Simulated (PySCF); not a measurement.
## Simulated characterisation data

PySCF 2.14 calculation with GIAO PBE0/pcSseg-1 shieldings, geometry from GFN2-xTB and spin–spin couplings from B3LYP/pcJ-1 (spin–dipole term left out of most H,H and C,H couplings); gas phase, one computed conformer, equivalent nuclei averaged, no relativistic terms.

Chemical shifts δ = σref − σ; 1H (σref 31.72), 13C (σref 186.93) against TMS, all at this level. Multiplet labels drop J under 1 Hz and among equivalent protons, and merge close values. Unscaled 3J(H,H) run several per cent high. Splittings of carbon signals by F and P are missing where no couplings were computed. Where no couplings were computed, multiplicities follow the n + 1 count of equivalent neighbours, and m marks all less simple cases (inequivalent or close neighbours, rings, F or P nearby). Shifts are as computed. Against solution values, carbons near 30 ppm lie about +3 ppm off and those near 130 ppm about +5 ppm. Of 1211 compounds with measured shifts, 218 miss one by over three times the rms of a fit or turn the order of signals round; such compounds aren't used in these exercises. Across acyclic CH2–CH2 and CH–CH2 bonds, 3J(H,H) assumes equally populated rotamers. OH and NH positions are gas-phase values without hydrogen bonding to other molecules.

Compound 1 (C₃H₈O₂). 1H NMR (600 MHz, computed): δ 3.96 (t, J = 5.0 Hz, 2H), 3.58 (s, 3H), 3.42 (t, J = 5.0 Hz, 2H), 1.46 (br s, 1H). 13C{1H} NMR (computed): δ 79.4, 66.9, 61.8. Structure: `COCCO`.

Compound 2 (C₅H₇NOSi). 1H NMR (600 MHz, computed): δ 8.61 (d, 1H), 8.42 (s, 1H), 7.54 (m, 1H), 7.41 (m, 1H), 5.21 (s, 3H). 13C{1H} NMR (computed): δ 158.0, 148.4, 141.2, 132.5, 129.3. Structure: SMILES [SiH3]Oc1cccnc1.

Compound 3 (C₆H₂F₄). 1H NMR (600 MHz, computed): δ 7.01 (m, 2H). 13C{1H} NMR (computed): δ 166.5 (C), 162.2 (C), 147.0 (C), 107.5 (CH). Structure: `Fc1cc(F)c(F)c(F)c1`.

Compound 4 (C₃H₅F₃OSi₂). 1H NMR (600 MHz, computed): δ 9.54 (s, 1H), 7.40 (m, 1H), 4.40 (s, 3H). 13C{1H} NMR (computed): δ 195.7, 168.5, 158.6. Structure: `InChI=1S/C3H5F3OSi2/c4-9(5,6)2-3(8)1-7/h1-2H,8H3/b3-2+`.

Wall times: B3LYP/pcJ-1 indirect spin-spin coupling (13 atoms), 17 s; PBE0/pcSseg-1 NMR shielding (4 runs, 12 to 15 atoms), 7.8 to 66 s each. They ran on one thread of Arm Neoverse N1 or Arm Neoverse V2 (where recorded). This isn't a like-for-like benchmark. Some hosts were shared, so the times are rough.
